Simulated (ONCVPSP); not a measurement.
**Pseudopotential generation for S (Z = 16): ONCV, LDA (Perdew-Wang 92), scalar-relativistic.**

sulfur, optimised norm-conserving Vanderbilt (ONCV), made with ONCVPSP 4.0.1 (LDA (Perdew-Wang 92), scalar-relativistic). Core [Ne], reference 3s2 3p4. Waves: 3s: rc 1.45 bohr, ncon 5, nbas 8, qcut 4.3 1/bohr, 2 projectors, debl 3.8 Ha; 3p: rc 1.70 bohr, ncon 4, nbas 8, qcut 4.4 1/bohr, 2 projectors, debl 1.6 Ha. Local part: polynomial inside 1.10 bohr (lpopt 4, dvloc0 -1 Ha). Core correction: Teter function fitted to the true core (icmod 2), fcfact 0.15.

All-electron outer shells of the reference configuration (LDA (PZ), scalar-relativistic, ld1.x):

```csv
shell,level (eV),outermost node (bohr),outermost maximum (bohr)
2s,-210.79,0.13,0.39
2p,-156.52,–,0.33
3s,-17.28,0.60,1.40
3p,-7.11,0.58,1.59
```

(1) Estimate the cutoffs (Ha) at which the residual kinetic energy of the hardest occupied pseudo-wave falls to 1 and 0.1 mHa per electron.

(2) What does a ghost test show?

(3) Which valence shell sets the plane-wave cutoff?

(4) Tests: 3s2 3p3; 3s2 3p2; 3s2 3p1; 3s0 3p6. Which has the largest error in its energy relative to the reference configuration, and how large is it?

Answers

(1) 24 Ha and 59 Ha.

(2) No bound ghost flagged; no localised positive-energy state flagged.

(3) 3s: 24 Ha for 1 mHa per electron, against 6 Ha for 3p.

(4) 3s2 3p1, with +47 meV (all-electron minus pseudo) on +68.38 eV.

Cost: the ONCVPSP run behind this took 2.3 s (wall time) on one thread (processor not recorded).
